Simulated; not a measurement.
Ideal-gas functions of CH₃F₂STa (`[CH3][Ta]([F])([F])=[S]`) at 800 K and 1 bar, from a frequency run at PBE0-D4/def2-TZVP.

Molar mass 266.05 g/mol, point group Cs (symmetry number 1), electronic degeneracy 1, moments of inertia 185.519, 255.414, 263.405 u Å². Harmonic wavenumbers (cm⁻¹, unscaled): 130, 151, 158, 173, 185, 186, 548, 551, 553, 634, 690, 694, 1204, 1405, 1411, 3023, 3113, 3131.

Use S(trans) = R[1.5 ln M + 2.5 ln T − 1.1517]; rotational temperatures θ = 24.2544 K / I; S(rot) = R[ln(√π/σ · √(T³/θAθBθC)) + 1.5]; for each mode x = 1.438777 ν̃/T, S = R[x/(eˣ − 1) − ln(1 − e⁻ˣ)] and H = RT x/(eˣ − 1); 1 cm⁻¹ = 0.0119627 kJ/mol; R = 8.31446 J/(mol·K).

Question: By hand: the entropy, in J/(mol·K).

Answer: Translation 199.0. Rotation: θ = 0.1307, 0.095, 0.0921 K, giving 128.8. Vibration, mode by mode: 20.42, 19.18, 18.80, 18.06, 17.50, 17.46, 8.76, 8.72, 8.69, 7.66, 7.03, 6.99, 3.35, 2.52, 2.50, 0.23, 0.20, 0.20, in all 168.3. Electronic 0.0. Sum 496.1 J/(mol·K).

Question: By hand: H − E and G − E in kJ/mol, counted from the electronic energy.

Answer: Zero-point energy ½ × 17940 × 0.0119627 = 107.3; thermal vibration 61.5; translation, rotation and pV give 4 RT = 26.6. H − E = 195.4 kJ/mol, and G − E = 195.4 − 800 × 496.1/1000 = -201.5 kJ/mol.

Vibration gives 34 % of the entropy, 20.4 J/(mol·K) of it from the mode under 150 cm⁻¹: soft modes count most, and the harmonic formula is weakest for them.

Wall times of runs on this molecule (8 atoms): PBE0-D4/def2-TZVP relaxation, 19 s; PBE0-D4/def2-TZVP vibrational analysis, 97 s. They ran on 4 threads of Arm Neoverse V2. The hosts were shared, so the times are rough. The program was a development build.
